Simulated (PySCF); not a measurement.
A series of derivatives of [SiH3]O[SiH2]O[SiH3]

Parent skeleton `[SiH3:1][O:2][SiH2:3][O:4][SiH3:5]`; one hydrogen on atom 1 is replaced by X. Hydrogens on one atom are averaged.

[PySCF 2.14: geometry from GFN2-xTB; σ from GIAO-PBE0/pcSseg-1; fast rotation and ring inversion assumed for equivalent nuclei; no solvent model; non-relativistic Hamiltonian; single conformer]

References, each an isolated molecule treated in the same way: TMS for 29Si (σref 349.16), 1H (σref 31.72); H2O for 17O (σref 336.08).

Parent (X = H): Si1 -44.0, O2 40.8, Si3 -44.5, O4 40.8, Si5 -44.0, H(Si1) 5.25, H(Si3) 4.90, H(Si5) 5.25 ppm. Effects are Δδ = δ(X) − δ(H), positive for deshielding.

**Question.** Order these by the shift of O2, most shielded first.
A. X = NMe2
B. X = NH2
C. X = CH3
D. X = ethynyl
E. X = SH

**Answer.** C (+20.9 ppm), D (+22.5 ppm), B (+28.2 ppm), A (+32.4 ppm), E (+42.0 ppm).

**Question.** Order these by the shift of Si1, most shielded first.
A. X = NH2
B. X = ethynyl
C. X = CH2SiH3
D. X = NMe2
E. X = SH

**Answer.** B (-11.9 ppm), D (+4.3 ppm), A (+9.0 ppm), C (+19.0 ppm), E (+21.0 ppm).

**Question.** Order these by the shift of Si5, most shielded first.
A. X = NMe2
B. X = ethynyl
C. X = SH

**Answer.** A (-2.9 ppm), B (+0.6 ppm), C (+2.8 ppm).

Experimental scales use liquid or dissolved standards, which lie at an offset from isolated H2O (liquid H2O: subtract about 36 ppm).

Timing: 7 timed runs behind this (PBE0/pcSseg-1 NMR shielding; inputs of 13 to 21 atoms) took 13 s to 1.7 min of wall time each (median 49 s), on one thread of Arm Neoverse N1 or Arm Neoverse V2 (where recorded). Some hosts were shared with other jobs, which can slow a run.
